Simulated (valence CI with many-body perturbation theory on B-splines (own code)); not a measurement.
The numbers below are computed, except where a source is named.
## Fl: what the settings do

Method: relativistic CI+MBPT: four valence electrons over a frozen Dirac-Fock core [Rn] 5f14 6d10, radial functions for each j: 6 s, 6 p, 5 d, 3 f, 1 g, with the one-electron correlation potential Σ1 (screened to all orders), the two-electron term Σ2, the three-electron term Σ3, Breit, model QED; selected single and double excitations, second order for the rest, scaled by the run's own slope (own B-spline code, finite nucleus).

Mean errors against measured p-block spectra of neutral and singly charged atoms are about 60 cm⁻¹ for light ones, 150 cm⁻¹ for heavy ones and 200 to 350 for 6p and 7p shells, the worst levels three or four times that. The list stops below the first excitations out of the core.

The reference run has the lowest level (7s^2 7p1/2^2) J=0 and an ionisation energy of 8.42865 eV. Its largest variational space holds 9999 state functions.

Levels are named by their leading jj configuration (3d3/2^4 stands for four electrons in 3d with j = 3/2), which in mixed levels can hold well under half, so a name can repeat and another be missing.

Changed runs:
A. highest l with Σ1, explicit Σ2 and valence Breit (higher l get mean screening factors) 3 → 2
B. factor on the speed of light 1 → 10; QED terms on → off
C. orbitals per symmetry with explicit Σ2 and valence Breit (the others get mean screening factors) 5 → 7; highest l in the core sums 6 → 4
D. box radius (bohr) 49.232 → 6 (bad on purpose)

Excitation energies of the reference run in cm⁻¹, and shifts in cm⁻¹:

```
                 Level  Reference         A         B         C
(7s^2 7p1/2 7p3/2) J=1      27977       -70    -27928     +1333
(7s^2 7p1/2 7p3/2) J=2      30194       +76               +1332
   (7s^2 7p1/2 8s) J=0      42999      -110    -10327     +2079
   (7s^2 7p1/2 8s) J=1      43354      -106    -10639     +2080
(7s^2 7p1/2 8p1/2) J=1      50767      -132               +2188
(7s^2 7p1/2 8p1/2) J=0      52181      -101               +2174
(7s^2 7p1/2 8p3/2) J=1      54262      -122               +2192
(7s^2 7p1/2 8p3/2) J=2      54444      -100               +2186
(7s^2 7p1/2 7d3/2) J=2      54979       -93               +2264
(7s^2 7p1/2 7d3/2) J=1      55374      -136               +2282
(7s^2 7p1/2 7d5/2) J=2      55388       -92               +2272
(7s^2 7p1/2 7d5/2) J=3      55472       -86               +2275
Ionisation energy (eV)    8.42865  -0.01439  -1.62707  +0.28758
```

A blank means that the level has no clear partner in that run.

Run D: It gave no result. The program said: "need at least one array to concatenate".

Run times: 5 timed runs behind this (1 unconverged or failed) lasted 58 s to 2 min of wall time each (median 95 s), on one thread of Arm Neoverse V1. The hosts were shared, so the times are rough.
